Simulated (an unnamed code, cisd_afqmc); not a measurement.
Species: BNH, charge 0, doublet. BNH (SMILES [B]=N, doublet).
B3LYP-D3(BJ)/def2-TZVP minimum from the unnamed code:
```xyz
3

B      0.0000     0.0000    -0.8356
N      0.0000     0.0000     0.3981
H      0.0000     0.0000     1.3912
```
Charge 0, spin multiplicity 2.

Atomisation energy term by term, kcal/mol (programs: unnamed code, cisd_afqmc). Radicals and triplets start from unrestricted determinants; spin-orbit coupling is neglected. Cores are frozen in correlated methods. Rows without X2C or -DK are non-relativistic. AFQMC/CISD: phaseless, guided by CISD from CCSD amplitudes; bars are statistical, one sigma. Outlying blocks are dropped, and bars are widened where a walk drifts. Over all cases where full CI ran beside it in this data, AFQMC minus full CI had a median of +0.1 mEh and passed +0.4 mEh in a tenth of the cases. CBS(X,Y): correlation extrapolated as X^-3, Hartree-Fock from the larger set (Q,5: extrapolated as (X+1)exp(-9√X)). A bracket is a step between two methods taken in the basis named. '+ core + X2C': CCSD(T) terms for core correlation (cc-pwCVTZ) and scalar relativity (cc-pVTZ-DK). Where a partner has so few electrons that a lower coupled-cluster level is exact, that level stands in. The UHF reference of HBN ([B]=N, doublet) is spin-contaminated (<S^2> up to 0.10 over the pure value in the sets run).

| term | basis | kcal/mol |
|---|---|---|
| Hartree-Fock | CBS(cc-pVQZ,cc-pV5Z) | 156.46 |
| CCSD correlation | CBS(cc-pVQZ,cc-pV5Z) | 71.77 |
| (T) | CBS(cc-pVQZ,cc-pV5Z) | 6.97 |
| CCSDT(Q) - CCSD(T) | cc-pVQZ | 0.47 |
| CCSDTQ - CCSDT(Q) | cc-pVDZ | -0.12 |
| core correlation | cc-pwCVTZ | 1.88 |
| scalar relativity | X2C, cc-pVTZ-DK | -0.30 |
| minus zero-point energy | B3LYP-D3(BJ)/def2-TZVP, harmonic | -9.52 |
| sum: D0 |  | 227.6 |

The step beyond CCSD(T) by other levels: CCSDTQ in cc-pVDZ 0.73; AFQMC/CISD in cc-pVDZ 0.61 ± 0.54; CCSDT(Q) in cc-pVDZ 0.85; AFQMC/CISD in cc-pVTZ 0.10 ± 0.25; CCSDT(Q) in cc-pVTZ 0.53 kcal/mol.
